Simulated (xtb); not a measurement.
F₂OTa, doublet, at a GFN2-xTB geometry (such geometries of metal compounds can be far from the true shape) (the multiplicity is a formal guess); GFN2-xTB in xtb.

This input is right and runs as meant.

Input for xtb:
```
$ xtb mol.xyz --gfn 2 --chrg 0 --uhf 1 --json

# file mol.xyz
4

Ta     0.00449653    -0.00148257    -0.00089750
O      1.61444879    -0.53230803    -0.32224167
F     -0.66122332    -0.43528196     1.64011204
F     -0.81031412     0.92046997    -1.34639528
```

It converges to -15.58129 Eh.

Edit:
```diff
-$ xtb mol.xyz --gfn 2 --chrg 0 --uhf 1 --json
+$ xtb mol.xyz --gfn 3 --chrg 0 --uhf 1 --json
```

**Question.** Predict the outcome of the edited job.

**Answer.** --gfn 3 names no method. The program accepts it and gives the same energy as the correct input, -15.58129 Eh, so here the slip does no harm.

Edit:
```diff
-F     -0.81031412     0.92046997    -1.34639528
+F    -0,81031412    0.92046997   -1.34639528
```

**Question.** What does the program do after this edit?

**Answer.** A coordinate of atom 4 has a decimal comma. The run ends without an error, but with the wrong result: -15.55543 Eh against -15.58129 Eh for the correct input (16.23 kcal/mol). Signs: gap 2.93 eV in place of 2.49 eV; gradient norm 0.146 Eh/bohr in place of 0.000 Eh/bohr.

Edit:
```diff
-$ xtb mol.xyz --gfn 2 --chrg 0 --uhf 1 --json
+$ xtb mol.xyz --gfn 2 --uhf 1 --json
+# file .CHRG
+1
+
```

**Question.** What does the program do after this edit?

**Answer.** A .CHRG file left from another job sets the charge, as no --chrg was typed. The run ends without an error, but with the wrong result: -15.01097 Eh against -15.58129 Eh for the correct input (357.9 kcal/mol). Signs: gap 1.26 eV in place of 2.49 eV; gradient norm 0.024 Eh/bohr in place of 0.000 Eh/bohr.

Edit:
```diff
 # file mol.xyz
-4
+3
```

**Question.** What happens when this is run?

**Answer.** The first line of the XYZ file counts one atom too few. The run ends without an error, but with the wrong result: -10.79975 Eh against -15.58129 Eh for the correct input (4.78 Eh). Signs: gap 1.93 eV in place of 2.49 eV; gradient norm 0.041 Eh/bohr in place of 0.000 Eh/bohr.
